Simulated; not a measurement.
Values are calculated unless marked as measured or tabulated.
Problem. At XXXII, configuration [Kr] 4d10 4f8. Level of theory: scalar-relativistic Kohn-Sham, PBE, spin-unpolarised, spherical densities, point nucleus (a radial shooting solver on a logarithmic mesh with Libxc functionals). Some entries of the table are withheld. Estimate them.

| orbital | occ. | eigenvalue (eV) | r(max) (bohr) | <1/r> (bohr^-1) |
|---|---|---|---|---|
| 1s | 2 | -96999.03 | 0.009291 | 107.4 |
| 2s | 2 | -18441.98 | 0.05429 | 25.25 |
| 2p | 6 | -15836.31 | 0.04555 | 21.86 |
| 3s | 2 | -5279.579 | 0.1531 | 9.371 |
| 3p | 6 | -4539.634 | 0.1540 | 8.399 |
| 3d | 10 | -3824.523 | (1) | 7.856 |
| 4s | 2 | -1970.707 | 0.3383 | 4.184 |
| 4p | 6 | -1718.748 | 0.3560 | (2) |
| 4d | 10 | (3) | 0.3565 | 3.469 |
| 4f | 8 | -1152.621 | 0.3063 | 3.189 |

Solution. 
(1) 3d r(max) (bohr): 0.1255
(2) 4p <1/r> (bohr^-1): 3.780
(3) 4d eigenvalue (eV): -1443.778

The run behind this took 0.13 s (wall time) on one thread (processor not recorded).
